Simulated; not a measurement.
All-electron atom: Rg- in [Rn] 5f14 6d10 7s2.

Method: scalar-relativistic Kohn-Sham, r2SCAN, spin-unpolarised, spherical densities, finite nucleus; meta-GGA in the generalised Kohn-Sham scheme; Fermi nuclear charge, rms radius 6.05 fm (estimated from 0.836 A^(1/3) + 0.57 fm); hard spherical wall at 3 bohr; computed with a radial shooting solver on a logarithmic mesh with Libxc functionals.

Energy parts (eV):
part                       energy
total                 -1245850.07
kinetic                1636353.96
electron-nucleus      -3313093.42
Hartree                 449185.83
exchange-correlation    -18296.44

Orbitals (lengths in bohr, moments of r in powers of bohr; <r^-3> diverges for s and p1/2; r(max) is where P^2 peaks):
| orbital | occ. | eigenvalue (eV) | <r^-3> | <r^2> | r(max) | <1/r> |
|---|---|---|---|---|---|---|
| 1s | 2 | -187632.9 | - | 0.0001452 | 0.005400 | 182.8 |
| 2s | 2 | -38036.36 | - | 0.002113 | 0.03491 | 43.18 |
| 2p | 6 | -28755.59 | 111200 | 0.002181 | 0.03223 | 30.99 |
| 3s | 2 | -10156.48 | - | 0.01373 | 0.1009 | 15.42 |
| 3p | 6 | -7671.926 | 29210 | 0.01639 | 0.1092 | 12.13 |
| 3d | 10 | -6129.171 | 2590 | 0.01400 | 0.09054 | 10.92 |
| 4s | 2 | -2864.714 | - | 0.06139 | 0.2238 | 6.737 |
| 4p | 6 | -2059.151 | 8456 | 0.07727 | 0.2496 | 5.512 |
| 4d | 10 | -1469.487 | 707.0 | 0.08348 | 0.2524 | 4.928 |
| 4f | 14 | -918.5705 | 165.3 | 0.07582 | 0.2134 | 4.564 |
| 5s | 2 | -706.6846 | - | 0.2396 | 0.4479 | 3.166 |
| 5p | 6 | -441.7026 | 2360 | 0.3197 | 0.5114 | 2.603 |
| 5d | 10 | -227.9291 | 174.4 | 0.4124 | 0.5625 | 2.223 |
| 6s | 2 | -96.0767 | - | 1.034 | 0.8956 | 1.420 |
| 5f | 14 | -31.7516 | 28.97 | 0.6332 | 0.6258 | 1.770 |
| 6p | 6 | -27.7638 | 428.0 | 1.673 | 1.097 | 1.069 |
| 6d | 10 | 22.8218 | 20.08 | 2.744 | 1.464 | 0.7821 |
| 7s | 2 | 25.9949 | - | 3.679 | 1.934 | 0.6949 |
| 7p | 0 | 52.4473 | 231.6 | 3.962 | 2.154 | 0.7103 |
| 6f | 0 | 64.0741 | 3.741 | 3.801 | 1.989 | 0.6459 |
| 7d | 0 | 90.7828 | 29.28 | 3.741 | 2.321 | 0.7877 |

The highest occupied level is 7s at 25.995 eV. The density falls to 0.001 e/bohr^3 at r = 2.90 bohr. The pressure on the wall is 1420 GPa. Summed over all electrons, <r^2> = 65.06 bohr^2, which gives a Langevin (diamagnetic) susceptibility term of -51.5 x 10^-6 cm^3/mol.

The calculation behind this took 0.2 s of wall time on one thread (processor not recorded).
